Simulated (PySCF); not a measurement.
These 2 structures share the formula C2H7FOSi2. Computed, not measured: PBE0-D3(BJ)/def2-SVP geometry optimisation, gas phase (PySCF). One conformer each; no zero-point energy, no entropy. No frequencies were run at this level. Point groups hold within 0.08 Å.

Question: Order them by energy at this level, lowest first, and give relative energies in kcal/mol.
A. `[F:1]/[CH:2]=[CH:3]\[SiH2:4][O:5][SiH3:6]` with C2–C3–Si4–O5 164°, C3–Si4–O5–Si6 -76°
B. `[OH:1][Si@@H:2]1[CH2:3][SiH2:4][C@@H:5]1[F:6]` with H–O1–Si2–C3 115°, O1–Si2–C3–Si4 -87°, Si2–C3–Si4–C5 -18°, C3–Si4–C5–F6 134°, O1–Si2–C5–Si4 94°

Answer: A (0.0), B (7.9).

As drawn, the lower has a C=C bond outside aromatic rings, which the higher lacks; the higher has a four-membered ring and an O–H bond, which the lower lacks.

```json
{"SMILES": "F/C=C\\[SiH2]O[SiH3]", "E (Eh)": "-833.63171", "E rel (kcal/mol)": "0.0", "dipole (D)": "1.55", "point group": "C1", "A, B, C (MHz)": "6848, 869.5, 822.4"}
{"SMILES": "O[Si@@H]1C[SiH2][C@@H]1F", "E (Eh)": "-833.61920", "E rel (kcal/mol)": "7.9", "dipole (D)": "1.53", "point group": "C1", "A, B, C (MHz)": "2652, 2442, 1576"}
```

Question: How do the relative energies change in single points at B3LYP/pcSseg-1 (no added dispersion term) on the same geometries?

Answer: 
```csv
SMILES,PBE0-D3(BJ)/def2-SVP (kcal/mol),B3LYP/pcSseg-1 (kcal/mol),shift
F/C=C\[SiH2]O[SiH3],0.0,0.0,0.0
O[Si@@H]1C[SiH2][C@@H]1F,7.9,18.3,+10.4
```

Each column counts from its own lowest isomer. The order is unchanged; the largest shift is 10.4 kcal/mol.

Wall-clock times with 13 atoms in the input: B3LYP/pcSseg-1 NMR shielding (2 runs), 15 to 25 s each; PBE0-D3(BJ)/def2-SVP geometry optimisation (2 runs), 1.7 to 3.5 min each. They ran on one thread of Arm Neoverse N1 or Arm Neoverse V1. This isn't a like-for-like benchmark. The hosts were shared with other jobs, which can slow a run.
